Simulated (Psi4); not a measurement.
C6H9FO, singlet, geometry from GFN2-xTB.

Psi4 was given this input:
```
memory 2 GB

molecule mol {
0 1
  C     2.226637    0.910633    0.518307
  C     1.084620    0.304703    0.250074
  C     0.796749   -0.599825   -0.913205
  C    -0.594963   -1.184003   -0.641043
  O    -1.236344   -1.462833   -1.860075
  C    -1.289654   -0.095549    0.192617
  C    -0.172941    0.447181    1.078751
  F    -0.404785    1.757068    1.445029
  H     3.091529    0.788779   -0.110356
  H     2.328743    1.563369    1.367853
  H     0.744831   -0.024375   -1.840261
  H     1.554710   -1.370884   -1.040438
  H    -0.506350   -2.103953   -0.039906
  H    -2.126103   -1.786536   -1.684893
  H    -2.141390   -0.466934    0.761433
  H    -1.625843    0.702173   -0.472841
  H    -0.088996   -0.111420    2.021746
}

set basis sto-3g
set reference rks

energy('m06-l')
print_variables()
```

Problem. Estimate the total energy that M06-L/STO-3G (Psi4) returns for this input.

Solution. -403.648435 Ha

Problem. What is the computed dipole moment (M06-L/STO-3G)?

Solution. 1.55 D

Problem. Predict the nuclear repulsion energy from M06-L/STO-3G.

Solution. 387.8015 Eh

Problem. What number of basis functions does M06-L/STO-3G give?

Solution. 49

Problem. Roughly what does it cost on one core?

Solution. roughly 25 core-seconds.
